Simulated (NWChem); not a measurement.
```tsv
	SMILES	formula	geometry optimised at
A	O=CB1C=NC1	C3H4BNO	B3LYP/6-31G* (spherical d)
B	OB1C=CN=C1	C3H4BNO	B3LYP/6-31G* (spherical d)
C	C=C[O][GeH3]	C2H6GeO	PBE0/def2-SVP
D	OB1C=CC=N1	C3H4BNO	B3LYP/6-31G* (spherical d)
```

Question: Rank by dipole moment, lowest first, as NWChem gives it at PBE/def2-SVP. Flexible species stand in one conformer each, which need not be the lowest.

Answer: D (0.61 D), A (1.53 D), C (1.92 D), B (2.20 D)
